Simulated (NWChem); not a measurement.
```json
[
 {"": "A", "SMILES": "O[SiH](O)[SiH2]F", "formula": "Si2H5O2F", "geometry optimised at": "PBE0/def2-SVP"},
 {"": "B", "SMILES": "BCl", "formula": "BH2Cl", "geometry optimised at": "PBE0-D3(BJ)/def2-TZVP"},
 {"": "C", "SMILES": "[NH]=[Mo]([F])(=[S])[SH]", "formula": "MoNH2S2F", "geometry optimised at": "PBE0/def2-SVP"},
 {"": "D", "SMILES": "[CH3][Zr]([F])([F])[F]", "formula": "CH3F3Zr", "geometry optimised at": "PBE0/def2-SVP"}
]
```

Question: Rank by dipole moment, lowest first, as NWChem gives it at LC-wPBE (HJS exchange hole, range parameter 0.4 per bohr)/def2-SVP; def2 core potentials past Kr. Flexible species stand in one conformer each, which need not be the lowest.

Answer: B (0.55 D), D (0.86 D), C (2.93 D), A (3.35 D)
